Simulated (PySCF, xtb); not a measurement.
Si(H)(I)(Me)2 (C₂H₇ISi), SMILES C[SiH](C)I.

Geometry: B3LYP-D3(BJ)/def2-SVP. The def2 effective core potentials stand for the cores of I; spin–orbit coupling is left out.

Level of theory: C-PCM-M06-2X/def2-SVP run with PySCF.

The values are the electrostatic part of the solvation free energy, E(continuum) − E(gas) at the gas-phase geometry, in a cavity of scaled van der Waals radii (PySCF's table); cavitation and dispersion terms are not included. In vacuum the orbital gap is 9.09 eV. The dipole moment in vacuum is 2.64 D.

Computed values in water (ε = 78.36), toluene (ε = 2.37), 2-propanol (ε = 19.26):
```json
[
 {"solvent": "water", "ε": "78.36", "ΔG(elec) (kcal/mol)": "-2.7", "dipole (D)": "3.55", "gap (eV)": "9.33"},
 {"solvent": "toluene", "ε": "2.37", "ΔG(elec) (kcal/mol)": "-1.5", "dipole (D)": "3.10", "gap (eV)": "9.23"},
 {"solvent": "2-propanol", "ε": "19.26", "ΔG(elec) (kcal/mol)": "-2.6", "dipole (D)": "3.50", "gap (eV)": "9.32"}
]
```

For comparison, GFN2-xTB/ALPB(water) (xtb, at the GFN2-xTB geometry, all terms of that model) gives -2.3 kcal/mol.
